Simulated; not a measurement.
Total energies of cis-NiI2(PMe2H)2 (C₄H₁₄I₂NiP₂) from the program at PBE0-D4/def2-TZVP, gas phase (1 Eh = 27.2114 eV = 2625.5 kJ/mol). The reference geometry is relaxed at r2SCAN-D4/def2-SVP.

| state | geometry | energy (Eh) |
| --- | --- | --- |
| charge 0 singlet | reference | -2946.91468 |
| charge 1 doublet | reference | -2946.64180 |
| charge 1 doublet | relaxed at r2SCAN-D4/def2-SVP | -2946.65980 |
| charge 0 triplet | relaxed at r2SCAN-D4/def2-SVP | -2946.92072 |

In the def2 sets I takes a core potential; there is no spin–orbit coupling.

Q: Work out the vertical ionisation energy to the doublet.

A: E(charge 1 doublet) − E(charge 0 singlet) = -2946.64180 − (-2946.91468) = 0.27288 Eh = 7.43 eV. For comparison, −ε of the highest occupied level is 5.85 eV at this level, 1.58 eV less.

Q: How much does the charge 1 doublet relax, and what is the adiabatic ionisation energy?

A: Relaxation: -2946.64180 − (-2946.65980) = 0.01800 Eh = 0.49 eV. Adiabatic ionisation energy: 0.25488 Eh = 6.94 eV, without zero-point energy. Bonds change on the way (0 lost, 1 formed), so the relaxed form is another species. In the charge 1 doublet, I2 and I3 lie 3.16 Å apart (atoms count from 1), so these atoms are partly bonded to each other.

Q: Which of the charge 0 states is lowest, and how far above it are the others?

A: The triplet. singlet: -2946.91468 − (-2946.92072) = 0.00604 Eh = 15.9 kJ/mol.

The restricted singlet is unstable towards broken spin symmetry in Hartree–Fock (as tested in another run); at PBE0-D4/def2-TZVP this wasn't settled.

Time and hardware: 4 timed runs behind this (PBE0-D4/def2-TZVP single point; inputs of 23 atoms) needed 52 s to 2.2 min of wall time each, on 6 threads of Intel Xeon at 2.5 GHz. Launch command: `dft run in.yaml --threads 6 --pin off --events-out ev --progress --plain --max-ram 7833MiB`. The hosts were shared with other jobs. The program was a development build.
